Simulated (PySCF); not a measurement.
Fe(Cp)(CO)2(Me) (C8H8FeO2), SMILES [C-](->[Fe+](<-[C-]#[O+])[CH3])#[O+].c1[cH-]ccc1 (of its parts, which are bonded in the computed structure), neutral, multiplicity 1.

Coordinates come from a B3LYP-D3(BJ)/def2-SVP optimisation. The multiplicity is an assumed one; other spin states were not compared. The isomer is the one that the SMILES or the coordinates give; other isomers of the formula were not compared.

The numbers are results of B3LYP-D3(BJ)/def2-SVP in PySCF, not measurements.

Frequencies are harmonic and unscaled.

Computed harmonic wavenumbers and intensities:
```
mode  ν (cm⁻¹)  IR (km/mol)  moving atoms (share of kinetic energy)
----  --------  -----------  --------------------------------------
1           41          0.0                  C 61 %, O 22 %, H 18 %
2           99          0.1                          O 82 %, C 13 %
3          101          0.1                  O 45 %, C 41 %, H 11 %
4          116          0.2                 O 48 %, C 26 %, Fe 19 %
5          155          0.0         C 49 %, O 21 %, H 17 %, Fe 13 %
6          216          0.0                                  H 99 %
7          221          0.2                  C 66 %, H 23 %, Fe 8 %
8          332          0.5                 C 60 %, Fe 19 %, O 13 %
9          340          2.7                 C 75 %, H 13 %, Fe 11 %
10         373          0.8                          C 76 %, H 13 %
11         464          1.4                          C 75 %, O 24 %
12         498          5.0                 C 46 %, O 33 %, Fe 19 %
13         517          1.9                 C 71 %, Fe 15 %, H 13 %
14         523          0.1                          C 86 %, O 13 %
15         567         64.2                 Fe 44 %, C 29 %, O 22 %
16         597         45.2                         C 72 %, Fe 16 %
17         601          1.6                          C 80 %, H 17 %
18         608         21.8                          C 80 %, H 13 %
19         650         58.3                 C 64 %, Fe 24 %, O 10 %
20         767          0.4                          H 82 %, C 14 %
21         800          7.3                          H 86 %, C 13 %
22         835         38.5                          H 75 %, C 24 %
23         844          0.0                          C 84 %, H 16 %
24         851          9.9                          C 73 %, H 26 %
25         853          2.0                          H 77 %, C 22 %
26         859          3.4                          H 79 %, C 20 %
27         937          0.0                          H 82 %, C 18 %
28         948          2.1                          H 82 %, C 18 %
29        1014          8.9                          H 66 %, C 34 %
30        1029          5.5                          H 70 %, C 30 %
31        1067          0.6                          H 84 %, C 16 %
32        1071          0.3                          H 85 %, C 15 %
33        1146          1.6                          C 88 %, H 12 %
34        1219         20.6                          H 85 %, C 15 %
35        1281          0.0                          H 77 %, C 23 %
36        1409          0.9                          C 86 %, H 14 %
37        1414          1.1                          C 88 %, H 12 %
38        1447          0.9                                  H 94 %
39        1454          1.0                                  H 94 %
40        1464          1.3                          C 69 %, H 31 %
41        1480          3.7                          C 71 %, H 29 %
42        2090        875.1                          C 60 %, O 40 %
43        2129        720.7                          C 60 %, O 40 %
44        3018         44.1                                  H 98 %
45        3117         27.3                          H 90 %, C 10 %
46        3118         24.0                          H 90 %, C 10 %
47        3238          0.0                           H 92 %, C 8 %
48        3242          0.1                           H 92 %, C 8 %
49        3253          0.1                           H 91 %, C 9 %
50        3254          0.8                           H 91 %, C 9 %
51        3264          0.7                          H 90 %, C 10 %
```
